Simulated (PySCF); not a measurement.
# Electron correlation in At⁺ (astatine, charge +1)

[Xe] 4f14 5d10 6s1 6p5, high-spin 3P determinant (an excited configuration). All numbers are calculated (PySCF 2.14, scalar relativity by spin-free X2C-1e, in aug-cc-pwCVTZ-DK3). Frozen: [Xe] 4f14 5d10; 6 electrons correlated.

| level | correlation energy (mhartree) |
| --- | --- |
| CCSD | -188.33 |
| (T) | -45.79 |
| CCSD(T) | -234.12 |

Diagnostics: T1 = 0.033, D1 = 0.0665, largest double amplitude 0.375.

Spin-orbit coupling, absent here, splits the open shell strongly. T1 exceeds 0.03, a sign that the reference determinant is poor. A double-excitation amplitude exceeds 0.15, a sign of near-degeneracy.

Cost of the coupled-cluster step: of the order of 40 core-seconds, for 6 correlated electrons.
